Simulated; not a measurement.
A search over several starts for the lowest SCF solution of the cluster V₂C₂⁺ at the given spin, in a small basis.

```yaml
crystal:
  periodic: [false, false, false]
  atoms:
    - {symbol: V, position_ang: [1.692437, 0.098634, -0.017241]}
    - {symbol: V, position_ang: [-1.692431, -0.098909, 0.017100]}
    - {symbol: C, position_ang: [0.026544, -0.344483, 0.630885]}
    - {symbol: C, position_ang: [-0.026540, 0.344759, -0.630744]}
basis:
  gaussian: {orbitals: def2-SVP}
total_charge: 1
magnetization: {spin_polarized: true, initial_magnetization: 1}
hamiltonian: {xc: pbe0, dispersion: d4}
output: {orbitals: {seedname: orbitals}}
```

```sh
$ dft run in.yaml --threads 4 --pin off --events-out ev --progress --plain --max-ram 3916MiB
```

Output, abridged:

```
Functional definition: PBE0
991 factors; integrals over basis functions are off by at most 7.9e-4 eV
mean field evaluation 1: about -53379.0914 eV, gradient 8.5e1 eV
mean field evaluation 2: about -53086.8425 eV, gradient 2.4e2 eV
mean field evaluation 4: about -53407.3240 eV, gradient 3.1e1 eV
mean field evaluation 8: about -53411.4735 eV, gradient 5.0e0 eV
mean field evaluation 16: about -53414.4825 eV, gradient 1.7e0 eV
mean field evaluation 32: about -53415.0191 eV, gradient 1.3e-3 eV
mean field evaluation 64: about -53369.8503 eV, gradient 6.2e1 eV
mean field evaluation 96: about -53413.5407 eV, gradient 7.9e-1 eV
mean field evaluation 128: about -53411.3706 eV, gradient 2.0e1 eV
mean field evaluation 160: about -53415.0192 eV, gradient 2.3e-6 eV
mean field evaluation 192: about -53414.1760 eV, gradient 5.5e0 eV
mean field evaluation 224: about -53414.6982 eV, gradient 8.3e-1 eV
mean field evaluation 256: about -53415.0166 eV, gradient 6.6e-3 eV
mean field evaluation 288: about -53415.0166 eV, gradient 2.5e-3 eV
mean field evaluation 320: about -53414.9449 eV, gradient 7.6e-1 eV
mean field evaluation 352: about -53414.3281 eV, gradient 1.3e0 eV
mean field -53415.01918848 eV, -1962.9657491763 hartree, gradient 2.3e-6 eV, S^2 2.914054; 17 other end points of the search recorded, 0 dependent functions left out
reference -53415.01922834 eV, -1962.9657506412 hartree; 29, 28 occupied and 61, 62 virtual orbitals, 991 factors
Total energy: -53415.12666177 eV, -1962.9696987468 hartree
```

Run time 60 s (4 threads of Arm Neoverse V1 on a shared host).

The charge 1 doublet is spin-contaminated (final ⟨S²⟩ up to 2.91, 0.75 for a pure state). The structure comes from a short search, and lower isomers may exist.
